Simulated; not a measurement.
## Nudged elastic band run: ClF3H4NOTa

Input:

```yaml
crystal:
  periodic: [false, false, false]
  atoms:
    - { symbol: Ta, position_ang: [0.347426, 0.087539, -0.117392] }
    - { symbol: "N", position_ang: [2.18814, -0.591208, 0.071095] }
    - { symbol: H, position_ang: [2.728039, -0.523132, 0.94355] }
    - { symbol: H, position_ang: [2.74893, -0.990242, -0.692263] }
    - { symbol: F, position_ang: [0.558442, 0.641351, 1.661719] }
    - { symbol: F, position_ang: [0.65862, -0.136946, -1.969366] }
    - { symbol: Cl, position_ang: [-1.481516, 1.618589, -0.490207] }
    - { symbol: F, position_ang: [-0.722574, -1.415016, 0.140365] }
    - { symbol: O, position_ang: [1.28773, 2.071192, -0.58473] }
    - { symbol: H, position_ang: [0.471276, 2.603526, -0.785988] }
    - { symbol: H, position_ang: [1.842986, 2.05845, -1.391282] }
basis:
  gaussian: { orbitals: def2-SVP }
hamiltonian:
  xc: lda
neb:
  order_check: false
  images: 9
  f_tol: 0.05
  max_iterations: 60
  final_atoms:
    - { symbol: Ta, position_ang: [0.07442231, 0.54357066, -0.26276283] }
    - { symbol: "N", position_ang: [2.28215529, -0.0835938, -0.12039882] }
    - { symbol: H, position_ang: [2.23770162, -1.01068726, 0.33437418] }
    - { symbol: H, position_ang: [2.71399538, -0.20257897, -1.04963566] }
    - { symbol: F, position_ang: [0.52676109, 1.08950134, 1.49232477] }
    - { symbol: F, position_ang: [0.3601217, -0.29618716, -1.93637154] }
    - { symbol: Cl, position_ang: [-2.19706364, 0.91962699, -0.30783287] }
    - { symbol: F, position_ang: [-0.03779667, -1.21478984, 0.44888896] }
    - { symbol: O, position_ang: [0.6747592, 2.18287523, -0.95820453] }
    - { symbol: H, position_ang: [1.12937221, 2.95896337, -1.31659473] }
    - { symbol: H, position_ang: [2.86307051, 0.53740247, 0.46171407] }
  initial_path:
    images:
      - { positions_ang: [[0.347426, 0.087539, -0.117392], [2.18814, -0.591208, 0.071095], [2.728039, -0.523132, 0.94355], [2.74893, -0.990242, -0.692263], [0.558442, 0.641351, 1.661719], [0.65862, -0.136946, -1.969366], [-1.481516, 1.618589, -0.490207], [-0.722574, -1.415016, 0.140365], [1.28773, 2.071192, -0.58473], [0.471276, 2.603526, -0.785988], [1.842986, 2.05845, -1.391282]] }
      - { positions_ang: [[0.27516506, 0.07626765, -0.09297341], [2.24957905, -0.47823254, 0.06286699], [2.78366098, -0.52395303, 0.9172465], [2.80798192, -0.70213612, -0.70210192], [0.44035815, 0.53080435, 1.71612745], [0.52773998, -0.11480745, -1.96036467], [-1.42498545, 1.73426545, -0.4063457], [-0.78153039, -1.45539818, 0.12116335], [1.18463777, 2.04546563, -0.6776483], [0.69306954, 2.42496291, -0.95065393], [1.8718224, 1.8868643, -1.24181536]] }
      - { positions_ang: [[0.20290413, 0.06499631, -0.06855482], [2.3110181, -0.36525707, 0.05463897], [2.83928297, -0.52477405, 0.89094301], [2.86703383, -0.41403023, -0.71194085], [0.3222743, 0.42025771, 1.77053589], [0.39685996, -0.09266889, -1.95136334], [-1.36845491, 1.8499419, -0.32248439], [-0.84048677, -1.49578035, 0.10196171], [1.08154553, 2.01973926, -0.77056659], [0.91486308, 2.24639982, -1.11531987], [1.90065879, 1.7152786, -1.09234873]] }
      - { positions_ang: [[0.13064319, 0.05372496, -0.04413623], [2.37245714, -0.25228161, 0.04641096], [2.89490495, -0.52559508, 0.86463951], [2.92608575, -0.12592435, -0.72177977], [0.20419045, 0.30971106, 1.82494434], [0.26597993, -0.07053034, -1.94236201], [-1.31192436, 1.96561836, -0.23862309], [-0.89944316, -1.53616253, 0.08276006], [0.9784533, 1.9940129, -0.86348489], [1.13665662, 2.06783673, -1.2799858], [1.92949519, 1.5436929, -0.94288209]] }
      - { positions_ang: [[0.05838226, 0.04245362, -0.01971764], [2.43389619, -0.13930615, 0.03818295], [2.95052694, -0.52641611, 0.83833602], [2.98513767, 0.16218154, -0.73161869], [0.0861066, 0.19916442, 1.87935279], [0.13509991, -0.04839178, -1.93336068], [-1.25539382, 2.08129481, -0.15476178], [-0.95839955, -1.5765447, 0.06355841], [0.87536106, 1.96828653, -0.95640318], [1.35845015, 1.88927364, -1.44465173], [1.95833159, 1.3721072, -0.79341545]] }
      - { positions_ang: [[-0.01387868, 0.03118227, 0.00470094], [2.49533524, -0.02633069, 0.02995494], [3.00614892, -0.52723714, 0.81203252], [3.04418958, 0.45028742, -0.74145762], [-0.03197725, 0.08861777, 1.93376124], [0.00421989, -0.02625323, -1.92435935], [-1.19886327, 2.19697126, -0.07090048], [-1.01735594, -1.61692688, 0.04435677], [0.77226883, 1.94256016, -1.04932148], [1.58024369, 1.71071055, -1.60931767], [1.98716799, 1.2005215, -0.64394882]] }
      - { positions_ang: [[0.00378152, 0.13365995, -0.04879181], [2.45269925, -0.03778331, -0.00011582], [2.85245946, -0.62392716, 0.71650085], [2.97815074, 0.31971414, -0.80309322], [0.07977042, 0.28879449, 1.84547394], [0.07540025, -0.08024002, -1.92676178], [-1.39850335, 1.9415024, -0.11828696], [-0.82144408, -1.53649947, 0.12526321], [0.7527669, 1.99062317, -1.03109809], [1.4900694, 1.96036111, -1.55077308], [2.16234849, 1.06789769, -0.42281624]] }
      - { positions_ang: [[0.02144171, 0.23613763, -0.10228457], [2.41006326, -0.04923593, -0.03018657], [2.69877, -0.72061719, 0.62096918], [2.9121119, 0.18914086, -0.86472883], [0.19151808, 0.4889712, 1.75718665], [0.14658061, -0.1342268, -1.92916422], [-1.59814342, 1.68603355, -0.16567344], [-0.62553223, -1.45607206, 0.20616964], [0.73326498, 2.03868619, -1.0128747], [1.3998951, 2.21001168, -1.49222849], [2.33752899, 0.93527389, -0.20168366]] }
      - { positions_ang: [[0.03910191, 0.3386153, -0.15577732], [2.36742727, -0.06068856, -0.06025732], [2.54508054, -0.81730721, 0.52543752], [2.84607306, 0.05856759, -0.92636444], [0.30326575, 0.68914791, 1.66889936], [0.21776098, -0.18821359, -1.93156666], [-1.7977835, 1.43056469, -0.21305992], [-0.42962038, -1.37564466, 0.28707608], [0.71376305, 2.0867492, -0.99465131], [1.30972081, 2.45966224, -1.43368391], [2.5127095, 0.80265008, 0.01944892]] }
      - { positions_ang: [[0.05676211, 0.44109298, -0.20927008], [2.32479128, -0.07214118, -0.09032807], [2.39139108, -0.91399724, 0.42990585], [2.78003422, -0.07200569, -0.98800005], [0.41501342, 0.88932462, 1.58061207], [0.28894134, -0.24220038, -1.9339691], [-1.99742357, 1.17509584, -0.26044639], [-0.23370852, -1.29521725, 0.36798252], [0.69426113, 2.13481221, -0.97642792], [1.21954651, 2.7093128, -1.37513932], [2.68789, 0.67002627, 0.24058149]] }
      - { positions_ang: [[0.07442231, 0.54357066, -0.26276283], [2.28215529, -0.0835938, -0.12039882], [2.23770162, -1.01068726, 0.33437418], [2.71399538, -0.20257897, -1.04963566], [0.52676109, 1.08950134, 1.49232477], [0.3601217, -0.29618716, -1.93637154], [-2.19706364, 0.91962699, -0.30783287], [-0.03779667, -1.21478984, 0.44888896], [0.6747592, 2.18287523, -0.95820453], [1.12937221, 2.95896337, -1.31659473], [2.86307051, 0.53740247, 0.46171407]] }
```

Command:

```bash
$ dft run input.yaml --threads 4 --pin off --max-ram 5120MiB --backend cpu --events-out ev --progress --plain --runs-dir out
```

Output, in part (warnings, iteration lines, the closing report on the highest movable image, with atoms numbered from 0):

```
NEB end point (image 0): max|allowed force component| = 2.081e-2 eV/Å (the criterion of neb.relax_end_points is 1.000e-2)
NEB end point (image 10): max|allowed force component| = 2.533e-2 eV/Å (the criterion of neb.relax_end_points is 1.000e-2)
NEB iter   1: max|band force component| = 2.371e2 eV/Å  barrier→ = 35.5231 eV  barrier← = 36.3435 eV  Δτ_max = 0.2000 Å  (365 SCF iters)
NEB iter   2: max|band force component| = 5.791e1 eV/Å  barrier→ = 9.7452 eV  barrier← = 10.5656 eV  Δτ_max = 0.2000 Å  (358 SCF iters)
NEB iter   3: max|band force component| = 3.633e1 eV/Å  barrier→ = 5.0546 eV  barrier← = 5.8749 eV  Δτ_max = 0.2000 Å  (350 SCF iters)
NEB iter   4: max|band force component| = 1.836e1 eV/Å  barrier→ = 2.3224 eV  barrier← = 3.1427 eV  Δτ_max = 0.1984 Å  (327 SCF iters)
NEB iter   5: max|band force component| = 8.162e0 eV/Å  barrier→ = 0.8843 eV  barrier← = 1.7047 eV  Δτ_max = 0.2000 Å  (316 SCF iters)
NEB iter   6: max|band force component| = 6.518e0 eV/Å  barrier→ = 0.6486 eV  barrier← = 1.4689 eV  Δτ_max = 0.2000 Å  (302 SCF iters)
NEB iter   7: max|band force component| = 2.542e0 eV/Å  barrier→ = 0.4345 eV  barrier← = 1.2549 eV  Δτ_max = 0.2000 Å  (319 SCF iters)
NEB iter   8: max|band force component| = 2.009e0 eV/Å  barrier→ = 0.4719 eV  barrier← = 1.2922 eV  Δτ_max = 0.1017 Å  (310 SCF iters)
NEB iter   9: max|band force component| = 5.794e-1 eV/Å  barrier→ = 0.4010 eV  barrier← = 1.2214 eV  Δτ_max = 0.2000 Å  (313 SCF iters)
NEB iter  10: max|band force component| = 1.561e0 eV/Å  barrier→ = 0.5120 eV  barrier← = 1.3324 eV  Δτ_max = 0.0996 Å  (306 SCF iters)
NEB iter  11: max|band force component| = 4.859e-1 eV/Å  barrier→ = 0.5352 eV  barrier← = 1.3556 eV  CI = image 5  Δτ_max = 0.1365 Å  (294 SCF iters)
NEB iter  12: max|band force component| = 3.278e-1 eV/Å  barrier→ = 0.4724 eV  barrier← = 1.2928 eV  CI = image 5  Δτ_max = 0.1976 Å  (290 SCF iters)
NEB iter  13: max|band force component| = 4.149e-1 eV/Å  barrier→ = 0.4113 eV  barrier← = 1.2316 eV  CI = image 5  Δτ_max = 0.0989 Å  (309 SCF iters)
NEB iter  14: max|band force component| = 3.305e-1 eV/Å  barrier→ = 0.3907 eV  barrier← = 1.2110 eV  CI = image 5  Δτ_max = 0.0993 Å  (289 SCF iters)
NEB iter  15: max|band force component| = 2.782e-1 eV/Å  barrier→ = 0.3490 eV  barrier← = 1.1693 eV  CI = image 5  Δτ_max = 0.0992 Å  (292 SCF iters)
NEB iter  16: max|band force component| = 2.939e-1 eV/Å  barrier→ = 0.3090 eV  barrier← = 1.1294 eV  CI = image 5  Δτ_max = 0.1963 Å  (290 SCF iters)
NEB iter  17: max|band force component| = 3.208e-1 eV/Å  barrier→ = 0.2312 eV  barrier← = 1.0516 eV  CI = image 5  Δτ_max = 0.0996 Å  (315 SCF iters)
NEB iter  18: max|band force component| = 3.226e-1 eV/Å  barrier→ = 0.1945 eV  barrier← = 1.0149 eV  CI = image 5  Δτ_max = 0.2000 Å  (294 SCF iters)
NEB iter  19: max|band force component| = 2.936e-1 eV/Å  barrier→ = 0.1339 eV  barrier← = 0.9543 eV  CI = image 5  Δτ_max = 0.1999 Å  (303 SCF iters)
NEB iter  20: max|band force component| = 6.432e-1 eV/Å  barrier→ = 0.1763 eV  barrier← = 0.9967 eV  CI = image 4  Δτ_max = 0.0993 Å  (306 SCF iters)
NEB iter  21: max|band force component| = 1.044e0 eV/Å  barrier→ = 0.1388 eV  barrier← = 0.9592 eV  CI = image 4  Δτ_max = 0.0500 Å  (288 SCF iters)
NEB iter  22: max|band force component| = 9.554e-1 eV/Å  barrier→ = 0.1288 eV  barrier← = 0.9492 eV  CI = image 4  Δτ_max = 0.0501 Å  (289 SCF iters)
NEB iter  23: max|band force component| = 7.123e-1 eV/Å  barrier→ = 0.1255 eV  barrier← = 0.9459 eV  CI = image 4  Δτ_max = 0.0994 Å  (292 SCF iters)
NEB iter  24: max|band force component| = 1.525e0 eV/Å  barrier→ = 0.1255 eV  barrier← = 0.9459 eV  CI = image 4  Δτ_max = 0.0498 Å  (292 SCF iters)
NEB iter  25: max|band force component| = 5.560e-1 eV/Å  barrier→ = 0.1253 eV  barrier← = 0.9457 eV  CI = image 4  Δτ_max = 0.0262 Å  (264 SCF iters)
NEB iter  26: max|band force component| = 1.816e-1 eV/Å  barrier→ = 0.1250 eV  barrier← = 0.9454 eV  CI = image 4  Δτ_max = 0.0622 Å  (268 SCF iters)
NEB iter  27: max|band force component| = 6.324e-2 eV/Å  barrier→ = 0.1249 eV  barrier← = 0.9453 eV  CI = image 4  Δτ_max = 0.0770 Å  (263 SCF iters)
NEB iter  28: max|band force component| = 1.742e-1 eV/Å  barrier→ = 0.1248 eV  barrier← = 0.9452 eV  CI = image 4  Δτ_max = 0.0388 Å  (274 SCF iters)
NEB iter  29: max|band force component| = 2.196e-1 eV/Å  barrier→ = 0.1248 eV  barrier← = 0.9452 eV  CI = image 4  Δτ_max = 0.0195 Å  (265 SCF iters)
NEB iter  30: max|band force component| = 6.652e-2 eV/Å  barrier→ = 0.1248 eV  barrier← = 0.9451 eV  CI = image 4  Δτ_max = 0.0389 Å  (251 SCF iters)
NEB iter  31: max|band force component| = 5.392e-2 eV/Å  barrier→ = 0.1248 eV  barrier← = 0.9451 eV  CI = image 4  Δτ_max = 0.0388 Å  (237 SCF iters)
NEB iter  32: max|band force component| = 4.216e-2 eV/Å  barrier→ = 0.1248 eV  barrier← = 0.9451 eV  CI = image 4  Δτ_max = 0.0000 Å  (540 SCF iters)
Total energy: -25701.26049305 eV, -944.5039021794 hartree
Atom 0 at     0.143832     0.188163    -0.133594 Å, force    -0.000067     0.000567     0.000168 eV/Å
Atom 1 at     2.220735    -0.107799    -0.130835 Å, force    -0.000092     0.000529     0.000418 eV/Å
Atom 2 at     2.687091    -0.255365     0.775118 Å, force     0.000094    -0.000249     0.000059 eV/Å
Atom 3 at     2.605065    -0.736665    -0.849663 Å, force     0.000286    -0.000182     0.000020 eV/Å
Atom 4 at     0.446217     0.509130     1.692594 Å, force    -0.000080     0.000156     0.000241 eV/Å
Atom 5 at     0.372902    -0.371381    -1.920193 Å, force    -0.000180    -0.000185    -0.000466 eV/Å
Atom 6 at    -1.631056     1.633474    -0.486967 Å, force    -0.000043     0.000018     0.000313 eV/Å
Atom 7 at    -0.686022    -1.432226     0.261368 Å, force     0.000091    -0.000226    -0.000335 eV/Å
Atom 8 at     1.247007     1.983282    -0.604327 Å, force    -0.000809    -0.000046     0.000044 eV/Å
Atom 9 at     1.109327     2.698669    -1.252691 Å, force     0.000311    -0.000093    -0.000035 eV/Å
Atom 10 at     2.112402     1.314820    -0.565310 Å, force     0.000491    -0.000289    -0.000428 eV/Å
Dipole moment:     0.738492     0.283033    -0.252834 e Å
```

The forces met the threshold. A vibrational analysis at the climbing image gives one clearly imaginary mode, 403i cm⁻¹: a first-order saddle point. The orbitals stay closed-shell, which can raise the energy where a bond breaks towards radicals; this wasn't checked here.

Final band (atoms are numbered from 1 in the order of the input):

| image | path coordinate (Å) | energy (kJ/mol) | O9–H11 (Å) | N2–H11 (Å) |
| --- | --- | --- | --- | --- |
| 0 | 0.00 | 0.0 | 0.98 | 3.05 |
| 1 | 0.46 | 0.8 | 0.98 | 2.82 |
| 2 | 0.93 | 3.6 | 0.98 | 2.47 |
| 3 | 1.39 | 7.2 | 0.99 | 2.02 |
| 4 | 1.85 | 12.0 | 1.09 | 1.49 |
| 5 | 2.40 | -38.1 | 1.61 | 1.08 |
| 6 | 2.96 | -63.7 | 2.11 | 1.04 |
| 7 | 3.51 | -74.8 | 2.50 | 1.03 |
| 8 | 4.07 | -77.9 | 2.79 | 1.03 |
| 9 | 4.62 | -78.6 | 2.94 | 1.03 |
| 10 | 5.18 | -79.2 | 3.08 | 1.03 |

Run time: 6.1 min on 4 threads of Arm Neoverse V2 (shared host), peak memory 0.21 GiB.
